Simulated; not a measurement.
Reaction (cleavage of the Si–Si bond): `C[SiH2][SiH2][SiH2]F` + `BS` → `BS[SiH2]C` + `F[SiH2][SiH3]`

Calculated with an electronic-structure code (gas phase, PBE0-D4/def2-TZVP geometries, no zero-point term in ΔE). CCSD(T)/CBS is the MP2 limit (def2-TZVPP, def2-QZVPP) plus CCSD(T) − MP2 in def2-TZVPP, frozen cores. This one scheme is used for every species. Functionals use def2-TZVPP. B3LYP here is the variant with VWN-RPA as its local correlation; programs differ in this. Each species was taken in one conformer, which may not be the lowest.

`C[SiH2][SiH2][SiH2]F`:

Z-matrix (Å, degrees):
```
C
Si 1 1.874
H 1 1.092 2 110.5
H 1 1.092 2 110.7 3 -120.3
H 1 1.092 2 110.7 3 119.7
Si 2 2.342 1 110.3 3 -57.7
H 2 1.490 1 110.9 3 -179.3
H 2 1.490 1 110.6 3 61.4
Si 6 2.341 2 108.8 1 61.4
H 6 1.491 2 111.8 1 -179.8
H 6 1.491 2 110.8 1 -59.0
F 9 1.612 6 108.5 2 -46.5
H 9 1.487 6 111.0 2 71.1
H 9 1.487 6 113.8 2 -165.7
```

`BS`:

Cartesian coordinates in Å:
```
B -0.390 0.393 -0.172
S 0.774 -0.907 -0.434
H -0.928 0.812 -1.149
H -0.615 0.815 0.918
H 1.159 -1.112 0.838
```

`BS[SiH2]C`:

Cartesian coordinates in Å:
```
B 0.403 -0.048 -2.577
S -0.611 -0.723 -1.289
Si 0.248 0.271 0.429
C -0.684 -0.283 1.943
H 1.274 0.734 -2.337
H 0.177 -0.408 -3.691
H 1.685 -0.094 0.516
H 0.133 1.738 0.231
H -0.278 0.200 2.836
H -1.742 -0.023 1.865
H -0.605 -1.364 2.075
```

`F[SiH2][SiH3]`:

```xyz
8

F     1.844   -0.978   -0.888
Si    0.270   -0.977   -0.561
Si   -0.303    0.990    0.575
H    -0.459   -1.087   -1.851
H    -0.021   -2.179    0.262
H     0.433    1.089    1.862
H    -1.765    0.956    0.855
H     0.001    2.185   -0.256
```

| level | ΔE (kJ/mol) |
| --- | --- |
| PBE | -33.7 |
| B3LYP | -44.0 |
| CCSD(T)/def2-TZVPP | -43.5 |
| HF/def2-QZVPP | -58.4 |

What does CCSD(T)/CBS give? (Best estimate.)

Computed: -46.2 kJ/mol. The listed levels differ from it by 12.5, 2.2, 2.7, -12.2 kJ/mol.

Largest T1 diagnostic among the species: 0.015.

In def2-TZVPP, CCSD(T) changes the Hartree–Fock value by +13.8 kJ/mol (the triples alone add +1.1 kJ/mol) and MP2 changes it by +5.0 kJ/mol. From PBE to PBE0 (25 % exact exchange), in def2-TZVPP and without D4, ΔE moves by −4.4 kJ/mol.

CCSD(T)/CBS has its own doubt, a few kJ/mol and more with outer-core shells, so smaller differences from it don't rank the levels.

Wall-clock times of runs on species here (5 to 14 atoms): PBE0-D4/def2-TZVPP single point (4 runs), 0.55 to 3.4 s each on 2 threads, plus one NVIDIA H100 GPU for one of the runs; CCSD(T)/def2-TZVPP single point (4 runs), 1.5 s to 3.9 min each on 2 threads, plus one NVIDIA H100 GPU for one of the runs; CCSD(T)/def2-QZVPP single point, 12 s on 2 threads; PBE0-D4/def2-TZVP vibrational analysis (3 runs), 8 s to 2.4 min each on 2 threads. They ran on AMD EPYC 7R13 or Intel Xeon Platinum 8581C (where recorded). Some hosts and some GPUs were shared, and the program was a development build.
